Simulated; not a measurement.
Values are calculated unless marked as measured or tabulated.
Ac7+, 82 electrons, occupied as [Hg] 6p2. Code: a radial shooting solver on a logarithmic mesh with Libxc functionals. Model: scalar-relativistic Kohn-Sham, r2SCAN, spin-polarised, spherical densities, finite nucleus; open shells are filled with parallel spins first (spin-orbit coupling, left out, can overturn this in heavy ions); meta-GGA in the generalised Kohn-Sham scheme; Fermi nuclear charge, rms radius 5.6697 fm.

X-ray form factor f0, the Fourier transform of the density (f0(0) = 82):

| sin(theta)/lambda (1/angstrom) | f0 (electrons) |
|---|---|
| 0.05 | 81.398 |
| 0.1 | 79.674 |
| 0.15 | 77.048 |
| 0.2 | 73.813 |
| 0.25 | 70.263 |
| 0.3 | 66.638 |
| 0.4 | 59.742 |
| 0.5 | 53.675 |
| 0.6 | 48.456 |
| 0.8 | 40.136 |
| 1 | 33.874 |
| 1.25 | 27.754 |
| 1.5 | 22.931 |
| 2 | 16.771 |

Time and hardware: the calculation behind this needed 0.25 s on one thread (processor not recorded).
